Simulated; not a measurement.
A further run on Ru(C5H4Me)(CO)2(GeH3) (C8H10GeO2Ru).

```yaml
crystal:
  periodic: [false, false, false]
  atoms:
    - {symbol: Ru, position_ang: [-0.262050, 0.091560, -0.636197]}
    - {symbol: C, position_ang: [0.658421, 0.753210, 1.351921]}
    - {symbol: C, position_ang: [1.852636, 1.637320, 1.522339]}
    - {symbol: C, position_ang: [-0.708057, 1.162395, 1.321534]}
    - {symbol: C, position_ang: [-1.536584, -0.011875, 1.232547]}
    - {symbol: C, position_ang: [-0.679109, -1.151083, 1.219043]}
    - {symbol: C, position_ang: [0.672291, -0.688181, 1.271351]}
    - {symbol: H, position_ang: [2.731291, 1.231300, 1.000697]}
    - {symbol: H, position_ang: [2.110268, 1.725506, 2.591384]}
    - {symbol: H, position_ang: [1.658719, 2.648393, 1.137116]}
    - {symbol: H, position_ang: [-1.062212, 2.192755, 1.370954]}
    - {symbol: H, position_ang: [-2.626060, -0.029857, 1.204643]}
    - {symbol: H, position_ang: [-0.998349, -2.192867, 1.176166]}
    - {symbol: H, position_ang: [1.563717, -1.316332, 1.286530]}
    - {symbol: C, position_ang: [1.196693, 0.346881, -1.747653]}
    - {symbol: O, position_ang: [2.139150, 0.511518, -2.399926]}
    - {symbol: C, position_ang: [-1.392518, 0.956357, -1.823451]}
    - {symbol: O, position_ang: [-2.114899, 1.515668, -2.533842]}
    - {symbol: Ge, position_ang: [-0.716482, -1.968985, -1.926534]}
    - {symbol: H, position_ang: [-2.135575, -2.510079, -1.625812]}
    - {symbol: H, position_ang: [0.269755, -3.096877, -1.535157]}
    - {symbol: H, position_ang: [-0.621057, -1.806738, -3.457652]}
basis:
  gaussian: {orbitals: def2-SVP}
hamiltonian: {xc: {name: PBE}}
correlation: {method: rpa}
```

```sh
$ dft run in.yaml --threads 4 --pin off --events-out ev --progress --plain --max-ram 6963MiB
```

Output, abridged:

```
Functional definition: PBE
2582 factors; integrals over basis functions are off by at most 1.5e-3 eV
mean field evaluation 1: about -71601.1973 eV, gradient 8.2e1 eV
mean field evaluation 2: about -71601.1678 eV, gradient 8.2e1 eV
mean field evaluation 4: about -71594.2759 eV, gradient 1.1e2 eV
mean field evaluation 8: about -71617.8376 eV, gradient 2.2e0 eV
mean field evaluation 16: about -71617.8439 eV, gradient 7.4e-3 eV
mean field -71617.84394318 eV, -2631.9072205938 hartree, gradient 3.9e-6 eV, S^2 0.000000; 0 other end points of the search recorded, 0 dependent functions left out
19 core orbitals not correlated: weight in the atoms' cores, before any rotation towards them, 1.000 or more for the frozen orbitals, at most 0.000 for the correlated occupied ones
reference -71490.81358489 eV, -2627.2389410310 hartree; 42, 42 occupied and 192, 192 virtual orbitals, 2582 factors
Total energy: -71577.68809097 eV, -2630.4315202438 hartree
```

Hardware: 4 threads of Arm Neoverse V2 on a shared host. Wall time 15 s, peak host memory 1.1 GiB.

In the def2 sets Ru takes a core potential; there is no spin–orbit coupling. Correlated methods freeze 19 core orbitals; core or outer-core shells of Ru, Ge are correlated, in sets that lack core-valence functions.
